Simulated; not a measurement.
PBE against PBE0 for F2H6Si3 (SMILES F[SiH2][Si@@H](F)[SiH3]), multiplicity 1. Each level is taken at its own relaxed geometries (where no basis is named, def2-TZVP; DFT functionals carry a dispersion term only where D3 is named).

The structure compared is the lowest at PBE0 among those that both levels reach and that pass the checks made (modes over 15 cm⁻¹, clear bonding, no singlet with degenerate open orbitals and, where defined, T1 under 0.022 for singlets or 0.03 for open shells and <S²> within 0.1 of the pure value). Its geometry at PBE0:

```xyz
11

F      1.2702    -0.3953     2.2684
Si     1.7349    -0.6327     0.7493
Si    -0.1324    -0.6586    -0.6811
F     -0.9098    -2.0648    -0.5460
Si    -1.6204     1.1094    -0.2720
H      2.6257     0.4949     0.3650
H      2.4989    -1.9058     0.7011
H      0.3891    -0.5690    -2.0757
H     -2.7393     1.0901    -1.2507
H     -0.8624     2.3816    -0.4211
H     -2.1669     1.0247     1.1067
```
Charge 0, spin multiplicity 1.

```
quantity                                                                                                                                   PBE   PBE0  PBE − PBE0
---------------------------------------------------------------------------------------------------------------------------------------  -----  -----  ----------
F[SiH2][Si@@H](F)[SiH3] (C1) above F[SiH2][Si@@H](F)[SiH3] (C1) [another conformation, F–Si–Si–Si torsions 171° against 47°] (kcal/mol)    0.2    0.2         0.0
F[SiH2][Si@@H](F)[SiH3] (C1) above F[SiH2][Si@@H](F)[SiH3] (C1) [another conformation, F–Si–Si–F torsions 177° against 76°] (kcal/mol)     0.4    0.3        +0.1
mean F–Si bond (Å)                                                                                                                       1.629  1.609      +0.020
mean Si–H bond (Å)                                                                                                                       1.497  1.488      +0.010
mean Si–Si bond (Å)                                                                                                                      2.359  2.350      +0.009
highest mode (cm⁻¹)                                                                                                                       2179   2240         -60
harmonic zero-point energy (kcal/mol)                                                                                                    34.35  35.57       -1.22
```

Energy differences are electronic, without zero-point terms. The ab initio and DFT runs are restricted. Only some starts were tried; other isomers or loose complexes may lie lower. Modes are matched by rank, not by symmetry. 

PBE0 is itself an approximate functional, so these are differences between two approximations. Differences are taken before rounding.
Bonds are judged by distance (1.2 times the sum of covalent radii, 1.32 for bridging hydrogen, 1.5 where pieces are held stiffly; atoms across a flat four-ring of two O, N, S or halogen bridges, and doubly bridged s-block atoms, are not joined).
